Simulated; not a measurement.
All-electron atom: Ra2+ in [Rn].

Calculated with a radial shooting solver on a logarithmic mesh with Libxc functionals: scalar-relativistic Kohn-Sham, Slater X-alpha with alpha = 0.676, spin-polarised, spherical densities, point nucleus.

Energy parts (Ry):
| part | energy |
|---|---|
| total | -49915.1432 |
| kinetic | 57754.5358 |
| electron-nucleus | -125552.5066 |
| Hartree | 18722.5873 |
| exchange | -839.7595 |

Orbitals (lengths in bohr, moments of r in powers of bohr; r(max) is where P^2 peaks; r(90%) holds 90 % of the orbital's charge):
orbital,occ.,eigenvalue (Ry),r(90%),r(max),<r^4>,<r^2>
1s,2,-7657.695,0.0268,0.008778,2.470e-07,0.0002960
2s,2,-1408.162,0.0954,0.05165,0.00003457,0.004450
2p,6,-1186.550,0.0922,0.04365,0.00003025,0.003897
3s,2,-349.9011,0.232,0.1459,0.001227,0.02853
3p,6,-287.6796,0.241,0.1476,0.001421,0.03014
3d,10,-230.0400,0.226,0.1204,0.001093,0.02502
4s,2,-86.39483,0.492,0.3259,0.02554,0.1335
4p,6,-66.04083,0.533,0.3464,0.03495,0.1545
4d,10,-44.34227,0.570,0.3503,0.04489,0.1702
4f,14,-20.87142,0.605,0.3075,0.05757,0.1772
5s,2,-18.64188,1.03,0.6878,0.5037,0.5973
5p,6,-12.54413,1.18,0.7647,0.8450,0.7651
5d,10,-5.90217,1.46,0.8815,1.979,1.131
6s,2,-3.39614,2.38,1.513,13.98,3.108
6p,6,-2.02756,2.99,1.827,34.53,4.809

The highest occupied level is 6p at -27.586 eV. Summed over all electrons, <r^2> = 58.06 bohr^2, which gives a Langevin (diamagnetic) susceptibility term of -46 x 10^-6 cm^3/mol. The density falls to 0.001 e/bohr^3 at r = 3.94 bohr. For comparison, the ionisation energy in NIST's Atomic Spectra Database is 31 eV (theoretical). In exact Kohn-Sham theory the highest level is minus the ionisation energy, but local and semilocal functionals leave it too shallow, through self-interaction and a potential that decays too fast; potentials with the right tail come closer.

Beside tabulated values, note that scalar-relativistic runs lack spin-orbit coupling.

Run time: the calculation behind this needed 0.25 s (wall time) on one thread (processor not recorded).
